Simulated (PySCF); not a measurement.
Order these species by their calculated properties.

All species are isolated and taken at one optimised geometry, non-relativistic unless stated. Electronic properties by PySCF.

Dipoles, sizes and rotational constants follow the conformer. The torsions of the flexible species, by atom-mapped SMILES:
- `[O:1]=[CH:2][Si@@H:3]1[CH2:4][C@@H:5]([CH2:6][SiH3:7])[SiH2:8]1`: O1–C2–Si3–C4 -152°, C4–C5–C6–Si7 -61°
- `[CH2:1]=[CH:2][CH2:3][NH:4][C:5](=[O:6])[C:7]([F:8])([F:9])[F:10]`: C1–C2–C3–N4 -124°, C2–C3–N4–C5 -110°, C3–N4–C5–O6 -3°, N4–C5–C7–F8 -172°
- `[CH2:1]=[CH:2][C@@H:3]([CH3:4])[C@@H:5]([O:6][CH3:7])[C:8](=[O:9])[Cl:10]`: C1–C2–C3–C4 117°, C2–C3–C5–O6 -64°, C3–C5–O6–C7 -168°, C3–C5–C8–O9 -110°
- `[CH3:1][S:2][SiH2:3][S:4]/[CH:5]=[CH:6]\[C:7]([F:8])([F:9])[F:10]`: C1–S2–Si3–S4 -177°, S2–Si3–S4–C5 -22°, Si3–S4–C5–C6 -177°, C5–C6–C7–F8 59°
- `[CH2:1]=[N:2][c:3]1[n:4][cH:5][n:6][nH:7]1`: C1–N2–C3–N4 0°
- `[CH2:1]=[CH:2][C@@:3]([CH3:4])([CH2:5][O:6][CH3:7])[C:8](=[O:9])[Cl:10]`: C1–C2–C3–C4 4°, C2–C3–C5–O6 -62°, C3–C5–O6–C7 180°, C2–C3–C8–O9 -118°
- `[CH3:1][CH2:2][O:3][Si@H:4]([OH:5])[C:6]([CH3:7])([CH3:8])[CH3:9]`: C1–C2–O3–Si4 -173°, C2–O3–Si4–O5 -51°, O3–Si4–C6–C7 -63°, H–O5–Si4–O3 -172°
- `[CH2:1]=[C:2]([C:3]([NH2:4])=[O:5])[C@H:6]([CH3:7])[CH:8]1[CH2:9][CH2:10]1`: C1–C2–C3–N4 -50°, C1–C2–C6–C7 -107°, C2–C6–C8–C9 -79°, H–N4–C3–C2 180°, H–N4–C3–C2 -2°

The conformers of `C[Si@@H]1SC[C@H](C(F)(F)F)S1`, `CN(C)C(=O)[C@@H]1C=CCC1` and `O=C1C[C@@H](C(F)(F)F)CN1` aren't listed.

(1) Rank by HOMO energy, lowest first (PBE0/pcSseg-1 at GFN2-xTB geometries).
A. `O=C[Si@@H]1C[C@@H](C[SiH3])[SiH2]1`
B. `C=C[C@@H](C)[C@@H](OC)C(=O)Cl`
C. `c1c(C)pc(n1C)F`
D. `CS[SiH2]S/C=C\C(F)(F)F`
E. `C[Si@@H]1SC[C@H](C(F)(F)F)S1`
F. `C(C(F)(F)F)(NCC=C)=O`
G. `N(C(=O)[C@H]1CCC=C1)(C)C`

(2) By how much do the two ends of that ranking differ?

(3) Rank by HOMO–LUMO gap, highest first (PBE0/pcSseg-1 at GFN2-xTB geometries).
A. `C(F)(F)(/C=C\S[SiH2]SC)F`
B. `O=C1C[C@@H](C(F)(F)F)CN1`
C. `CN(C)C(=O)[C@@H]1C=CCC1`
D. `C=NC1=NC=NN1`
E. `C=C[C@@](C)(COC)C(=O)Cl`

(4) Rank by smallest rotational constant, highest first (GFN2-xTB).
A. `C=C(C(N)=O)[C@H](C)C1CC1`
B. `Cc1cn(C)c(F)p1`
C. `[Si@@H](C(C)(C)C)(OCC)O`
D. `CS[SiH2]S/C=C\C(F)(F)F`
E. `C/C=C(\[O-])C#N`

(5) By how much do the two ends of that ranking differ?

(6) Rank by dipole moment, highest first (PBE0/pcSseg-1 at GFN2-xTB geometries).
A. `O=C[Si@@H]1C[C@@H](C[SiH3])[SiH2]1`
B. `CC1=CN(C)C(F)=P1`
C. `CS[SiH2]S/C=C\C(F)(F)F`
D. `C=CCNC(=O)C(F)(F)F`
E. `C=Nc1ncn[nH]1`

(7) Give the two extremes of that set in atomic units.

Results:

(1) F (-8.00 eV), B (-7.69 eV), E (-7.32 eV), D (-7.12 eV), A (-6.81 eV), G (-6.67 eV), C (-6.19 eV).

(2) By 1.81 eV, between `Cc1cn(C)c(F)p1` and `C=CCNC(=O)C(F)(F)F`.

(3) B (8.17 eV), C (6.97 eV), E (6.48 eV), A (6.15 eV), D (5.74 eV).

(4) E (1.881 GHz), B (1.005 GHz), A (0.913 GHz), C (0.709 GHz), D (0.299 GHz).

(5) By 1.582 GHz, between `C/C=C(\[O-])C#N` and `CS[SiH2]S/C=C\C(F)(F)F`.

(6) C (5.40 D), D (4.07 D), B (3.83 D), A (2.66 D), E (1.82 D).

(7) `C=Nc1ncn[nH]1`: 0.72 au; `CS[SiH2]S/C=C\C(F)(F)F`: 2.12 au.

Timing: 13 timed runs behind this (PBE0/pcSseg-1 NMR shielding; inputs of 10 to 25 atoms) needed 14 s to 2.9 min of wall time each (median 56 s), on one thread of various AMD EPYC, Arm Neoverse and Intel Xeon processors (where recorded). Some hosts were shared with other jobs.
